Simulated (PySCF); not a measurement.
Symmetry of computed structures. Method used: B3LYP/def2-SVPD in PySCF (dipole) on a GFN2-xTB geometry, gas phase. The symmetry is that of the one conformer found, every atom within 0.08 Å of its image; none is proved a minimum here.

Q: `[CH3:1][n:2]1[n:3][n:4][cH:5][c:6]1[Cl:7]` with H–C1–N2–N3 0° (nearest H): symmetry, top, dipole?

A: Cs; asymmetric top; symmetry number 1; 2 operations, which sort the 11 atoms into 10 sets; dipole 3.59 D, in the ab plane, which is the mirror; heavy atoms equivalent by symmetry: none.

Q: What symmetry has `[N:1]#[C:2][c:3]1[o:4][cH:5][cH:6][p:7]1`?

A: Cs; asymmetric top; symmetry number 1; 2 operations, which sort the 9 atoms into 9 sets; dipole 5.09 D, in the ab plane, which is the mirror; A, B, C = 5150, 1901, 1388 MHz; heavy atoms equivalent by symmetry: none.

Q: What symmetry has `[O:1]=[CH:2][c:3]1[cH:4][c:5]([Cl:6])[p:7][cH:8][p:9]1` with O1–C2–C3–C4 0°?

A: Cs; asymmetric top; symmetry number 1; 2 operations, which sort the 12 atoms into 12 sets; dipole 2.91 D, in the ab plane, which is the mirror; A, B, C = 1366, 827.0, 515.1 MHz.

Timing: 3 timed runs behind this (TDDFT B3LYP/def2-SVPD; inputs of 9 to 12 atoms) took 17 to 36 s of wall time each, on one thread of various Arm Neoverse and Intel Xeon processors. The hosts were shared, so the times are rough.
